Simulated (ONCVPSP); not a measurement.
# Pseudopotential generation for californium: ONCV, revPBE, fully relativistic.

| Property | Result |
| --- | --- |
| Element | Cf |
| Generator | ONCVPSP 4.0.1 |
| Type | optimised norm-conserving Vanderbilt (ONCV) |
| Functional | revPBE |
| Relativity | fully relativistic |
| Frozen core | [Xe] 4f14 5d10 |
| Valence charge | 20 |
| Reference configuration | 5f10 6s2 6p6 7s1 7p1 |
| Partial waves | 6s+7s: rc 1.80 bohr, ncon 4, nbas 8, qcut 8.6 1/bohr, 2 projectors; 6p+7p: rc 2.85 bohr, ncon 4, nbas 9, qcut 4.7 1/bohr, 3 projectors, debl 1.9 Ha; d scattering state at 0.2 Ha: rc 2.95 bohr, ncon 5, nbas 8, qcut 2.8 1/bohr, 1 projector; 5f: rc 1.60 bohr, ncon 4, nbas 8, qcut 9 1/bohr, local |
| Local potential | the f channel |
| Core correction | polynomial model core, fcfact 0.6 |

Open shells are filled in proportion to 2j + 1.

All-electron outer shells of the reference configuration (revPBE, scalar-relativistic, ld1.x):

```
shell  level (eV)  outermost node (bohr)  outermost maximum (bohr)
   5d     -128.21                   0.39                      0.71
   6s      -58.13                   0.69                      1.18
   6p      -25.96                   0.79                      1.44
   5f       -5.85                   0.38                      0.87
   7s       -4.97                   1.56                      3.21
   7p       -1.63                   2.04                      4.97
```

**Question.** Does this generation succeed?

**Answer.** No. ONCVPSP 4.0.1 stopped with "ERROR pspot: first pseudo wave function has node, program will stop": the optimised pseudo-wave of the first projector has a node, so the radial equation cannot be inverted for a potential. It happened in the s channel.

Run time: the ONCVPSP run behind this lasted 0.3 s of wall time on one thread (processor not recorded).
